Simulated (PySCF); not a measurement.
Choosing a molecule for a target property.

All species are isolated and taken at one optimised geometry, non-relativistic unless stated. Electronic properties by PySCF.

The conformers computed, where there is a choice (atom-mapped SMILES and torsion angles):
- `[CH3:1][O:2][CH2:3][C:4]([CH3:5])([CH3:6])[CH2:7][F:8]`: C1–O2–C3–C4 -178°, O2–C3–C4–C5 -178°, C3–C4–C7–F8 -178°
- `[CH3:1][CH:2]([CH3:3])[O:4][SiH2:5][CH2:6][SiH3:7]`: C1–C2–O4–Si5 -84°, C2–O4–Si5–C6 -164°, O4–Si5–C6–Si7 38°
- `[O:1]=[CH:2][C@@:3]12[CH2:4][CH2:5][C@@H:6]1[CH2:7][C@H:8]2[F:9]`: O1–C2–C3–C4 -7°
- `[CH3:1][CH2:2][O:3][CH2:4][C:5](=[O:6])[OH:7]`: C1–C2–O3–C4 177°, C2–O3–C4–C5 -76°, O3–C4–C5–O6 169°, H–O7–C5–C4 -179°
- `[CH2:1]=[CH:2][C:3]([Cl:4])([Cl:5])[Cl:6]`: C1–C2–C3–Cl4 -2°
- `[O:1]=[C:2]([C:3]([F:4])([F:5])[F:6])[C:7]([F:8])([F:9])[F:10]`: O1–C2–C3–F4 -14°, O1–C2–C7–F8 99°

The conformers of `C[C@H]1CC=C(F)C(=O)C1` aren't listed.

Question: Wanted: HOMO–LUMO gap above 10.5 eV (CAM-B3LYP/def2-SVPD) and HOMO energy below -9.5 eV (CAM-B3LYP/def2-SVPD), at PBE0-D3(BJ)/def2-SVP geometries. Which candidate meets both?
A. `[O]=[V]([Cl])([Cl])[Cl]`
B. `CC(CF)(COC)C`
C. `F[C@H]1[C@@]2(CC[C@@H]2C1)C=O`
D. `[CH2](C)[GeH3]`
E. `C1C[C@@H](CC(=O)C=1F)C`
F. `CC(C)O[SiH2]C[SiH3]`

Answer: D. Computed values:
```csv
species,HOMO–LUMO gap,HOMO energy
[O]=[V]([Cl])([Cl])[Cl],7.39 eV,-11.05 eV
C1C[C@@H](CC(=O)C=1F)C,8.37 eV,-8.99 eV
F[C@H]1[C@@]2(CC[C@@H]2C1)C=O,8.98 eV,-8.86 eV
CC(CF)(COC)C,10.35 eV,-9.15 eV
CC(C)O[SiH2]C[SiH3],10.55 eV,-9.38 eV
[CH2](C)[GeH3],10.68 eV,-9.64 eV
```

Question: Wanted: lowest singlet excitation above 7.3 eV (TDDFT CAM-B3LYP/def2-SVPD) and electronic spatial extent ⟨r²⟩ about the centre of nuclear charge below 990 bohr² (CAM-B3LYP/def2-SVPD), at PBE0-D3(BJ)/def2-SVP geometries. Which candidate meets both?
A. `CCOCC(=O)O`
B. `C=CC(Cl)(Cl)Cl`
C. `C[CH2][GeH3]`
D. `[O]=[V]([Cl])([Cl])[Cl]`
E. `O=C[C@@]12CC[C@@H]1C[C@H]2F`
F. `COCC(CF)(C)C`
G. `CC(C)O[SiH2]C[SiH3]`

Answer: C. Computed values:
| species | lowest singlet excitation | electronic spatial extent ⟨r²⟩ about the centre of nuclear charge |
| --- | --- | --- |
| [O]=[V]([Cl])([Cl])[Cl] | 3.58 eV | 1005 bohr² |
| O=C[C@@]12CC[C@@H]1C[C@H]2F | 4.15 eV | 1079 bohr² |
| CCOCC(=O)O | 5.79 eV | 940 bohr² |
| C=CC(Cl)(Cl)Cl | 6.47 eV | 973 bohr² |
| COCC(CF)(C)C | 7.24 eV | 1207 bohr² |
| CC(C)O[SiH2]C[SiH3] | 7.40 eV | 1630 bohr² |
| C[CH2][GeH3] | 7.68 eV | 429 bohr² |

Question: Wanted: lowest triplet excitation (Tamm–Dancoff) above 4 eV (TDA CAM-B3LYP/def2-SVPD) and smallest rotational constant above 2 GHz (PBE0-D3(BJ)/def2-SVP), at PBE0-D3(BJ)/def2-SVP geometries. Which candidate meets both?
A. `O=C(C(F)(F)F)C(F)(F)F`
B. `C[CH2][GeH3]`
C. `C=CC(Cl)(Cl)Cl`
D. `O=C[C@@]12CC[C@@H]1C[C@H]2F`

Answer: B. Computed values:
```csv
species,lowest triplet excitation (Tamm–Dancoff),smallest rotational constant
O=C(C(F)(F)F)C(F)(F)F,3.45 eV,0.942 GHz
O=C[C@@]12CC[C@@H]1C[C@H]2F,3.56 eV,1.154 GHz
C=CC(Cl)(Cl)Cl,4.24 eV,1.508 GHz
C[CH2][GeH3],7.35 eV,3.280 GHz
```

Question: Wanted: dipole moment between 0.9 D and 2 D (CAM-B3LYP/def2-SVPD) and static isotropic polarisability below 100 au (CAM-B3LYP/def2-SVPD), at PBE0-D3(BJ)/def2-SVP geometries. Which candidate meets both?
A. `CCOCC(=O)O`
B. `COCC(C)(C)CF`
C. `CC(C)O[SiH2]C[SiH3]`
D. `C[CH2][GeH3]`

Answer: A. Computed values:
```csv
species,dipole moment,static isotropic polarisability
C[CH2][GeH3],0.81 D,58.7 au
CC(C)O[SiH2]C[SiH3],1.04 D,107.0 au
CCOCC(=O)O,1.64 D,62.1 au
COCC(C)(C)CF,2.77 D,80.2 au
```

Wall time of the runs: PBE0-D3(BJ)/def2-SVP geometry optimisation (4 runs, 9 to 18 atoms), 13 to 85 s each; TDDFT CAM-B3LYP/def2-SVPD (9 runs, 5 to 21 atoms), 21 s to 4.9 min each. They ran on one thread of Arm Neoverse V1 (where recorded). The times give a sense of scale, and aren't a controlled comparison. Some hosts were shared with other jobs, which can slow a run.
